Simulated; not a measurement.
Consider the redistribution: `BC1[SiH2][Se]1` + `F[SiH2]O[SiH2]F` → `B[SiH2]O[SiH2]F` + `FC1[SiH2][Se]1`.

Computed with an electronic-structure code on PBE0-D4/def2-TZVP structures; ΔE is electronic, products minus reactants. CCSD(T)/CBS adds triple-zeta CCSD(T) − MP2 to the extrapolated MP2 energy (def2 sets, frozen cores). For Se outer-core shells are correlated without core-valence functions, which leaves a few kJ/mol of doubt a bond. Scalar relativity is left out up to krypton. One conformer a species, not always the lowest.

| level | ΔE (eV) |
| --- | --- |
| MP2/CBS(def2) | 3.63 |
| CCSD/CBS(def2) | 3.41 |

(1) What does CCSD(T)/CBS give? (Best estimate.)

Largest T1 diagnostic among the species: 0.012.

## Answers

(1) The program gave: +3.41 eV. The listed levels differ from it by 0.22, 0.00 eV.

From PBE to PBE0 (25 % exact exchange), in def2-TZVPP and without D4, ΔE moves by +0.13 eV.

CCSD(T)/CBS has its own doubt, a few kJ/mol and more with outer-core shells, so smaller differences from it don't rank the levels.

Wall times of runs on species here (7 to 11 atoms): PBE0-D4/def2-TZVPP single point (4 runs), 2.7 to 3.9 s each; PBE0-D4/def2-TZVP vibrational analysis (2 runs), 1.7 to 2.6 min each. They ran on 2 to 4 threads of various AMD EPYC and Arm Neoverse processors (where recorded). Some hosts were shared, and the program was a development build.
